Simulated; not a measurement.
W II, 73 electrons, occupied as [Xe] 4f14 5d4 6s1. Method: Dirac Kohn-Sham, revPBE, spin-unpolarised, spherical densities, finite nucleus; open shells fill j = l - 1/2 first; Fermi nuclear charge, rms radius 5.3658 fm; computed with a radial shooting solver on a logarithmic mesh with Libxc functionals.

Normalised radial functions P(r) = r R(r) (large component), r in bohr:

r            6p1/2
0.0006781   0.0011
0.0009263   0.0016
0.001266    0.0022
0.001729    0.0031
0.002362    0.0045
0.003227    0.0066
0.004408    0.0097
0.005974    0.0143
0.008162    0.0211
0.01115     0.0308
0.01523     0.0435
0.02081     0.0581
0.02843     0.0706
0.03884     0.0727
0.05306     0.0527
0.07249     0.0027
0.09904    -0.0649
0.1353     -0.1047
0.1848     -0.0595
0.2505      0.0621
0.3422      0.1526
0.4675      0.0783
0.6387     -0.1252
0.8726     -0.2573
1.192      -0.1607
1.629       0.1290
2.225       0.4322
3.04        0.5770
4.153       0.4999
5.673       0.2975
7.75        0.1092
10.59       0.0213

6p1/2 (empty): eigenvalue -7.218 eV, 4 radial nodes at r = 0.0735, 0.217, 0.532, 1.44 bohr, <r> = 3.76 bohr, 90 % of the charge inside 5.60 bohr.

Cost: the run behind this took 0.15 s of wall time on one thread (processor not recorded).
